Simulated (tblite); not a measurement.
Compound: C₆H₁₀O.
Structure used (GFN2-xTB), in Å, numbered top down from 1:
```
atom  x, y, z in Å
O1    -0.9852    1.8276    0.7885
C2    -0.7358    0.9405   -0.2629
C3    -1.7219   -0.2387   -0.4475
C4    -0.5519   -1.2365   -0.3734
C5     0.3885   -0.0784   -0.0758
C6     1.4469   -0.0301    0.9778
C7     1.8209    0.0635   -0.4736
H8    -1.0397    1.3193    1.6066
H9    -0.6227    1.5682   -1.1501
H10   -2.2751   -0.2351   -1.3826
H11   -2.4253   -0.3239    0.3789
H12   -0.6287   -1.9835    0.4160
H13   -0.3407   -1.7401   -1.3158
H14    1.6800   -0.9401    1.5111
H15    1.5262    0.8647    1.5781
H16    2.1516    1.0192   -0.8513
H17    2.3057   -0.7846   -0.9339
```

All values are computed: GFN2-xTB (tblite) harmonic vibrations without scaling, gas phase. The method is semi-empirical: single wavenumbers can be off by several per cent or more. One conformer, not necessarily the lowest.

Harmonic wavenumbers (cm⁻¹): 67.8, 201.7, 251.1, 310.9, 355.6, 420.1, 514.3, 573.8, 775.9, 801.4, 811.3, 902.3, 913.6, 926.8, 981.0, 1027.5, 1041.1, 1056.6, 1070.7, 1086.3, 1108.3, 1133.6, 1148.4, 1175.1, 1202.0, 1212.6, 1229.3, 1240.8, 1260.6, 1350.4, 1408.5, 1426.6, 1464.7, 1481.3, 1503.8, 2960.0, 2984.6, 3002.0, 3012.2, 3029.7, 3078.4, 3081.3, 3085.2, 3102.4, 3529.6.

A = 3881, B = 2648, C = 1917 MHz; mass 98.073 u (most abundant isotopes); point group C1, symmetry number 1.

Problem. What is the zero-point energy?

Solution. ½Σν̃ = 32151 cm⁻¹ = 384.61 kJ/mol.

Problem. What is S at 400 K and 1 bar for an ideal gas of classical rigid rotors and harmonic oscillators?

Solution. Translation 172.16, rotation 117.44, vibration 91.83: S = 381.4 J/(mol K).

Problem. And Cp and H(400 K) − H(0)?

Solution. Cp = 159.81 J/(mol K), of which vibrations give 126.56 (their classical limit is 45 R = 374.2); H(400 K) − H(0) = 34.78 kJ/mol without the zero-point energy, 21.48 from vibrations.

Problem. Blend soft modes into free rotors: weight 1/[1 + (100 cm⁻¹/ν̃)⁴] for the oscillator and the rest for a rotor with moment μB/(μ + B), μ = h/(8π²ν), B = 10⁻⁴⁴ kg m². What vibrational entropy results?

Solution. 87.44 J/(mol K) in place of 91.83, which changes −T·S at 400 K by +1.76 kJ/mol.

Problem. Which modes carry the vibrational entropy at 400 K?

Solution. 67.8 cm⁻¹: 20.07; 201.7 cm⁻¹: 11.16; 251.1 cm⁻¹: 9.44; 310.9 cm⁻¹: 7.81; 355.6 cm⁻¹: 6.81; 420.1 cm⁻¹: 5.63 J/(mol K); the other 39 give 30.92 together.

Problem. How do the functions run with temperature in this model?

Solution. 
| T (K) | S (J/(mol K)) | Cp (J/(mol K)) | H − H(0) (kJ/mol) | G − H(0) (kJ/mol) | ln q(vib) |
| --- | --- | --- | --- | --- | --- |
| 100 | 256.3 | 52.8 | 4.13 | -21.50 | 0.58 |
| 200 | 301.5 | 81.7 | 10.81 | -49.49 | 1.70 |
| 300 | 341.5 | 119.4 | 20.80 | -81.64 | 3.05 |
| 500 | 421.0 | 195.1 | 52.59 | -157.92 | 6.26 |
| 800 | 530.0 | 267.3 | 123.00 | -300.99 | 11.65 |
| 1000 | 593.1 | 297.9 | 179.68 | -413.42 | 15.23 |

q(vib) and H(0) count from the zero-point level.

Hindered rotation and anharmonicity are outside this model. Other conformers, if any are populated, would add a mixing term that is left out. The structure is chiral; the term R ln 2 for an equal mix with its mirror image is left out.
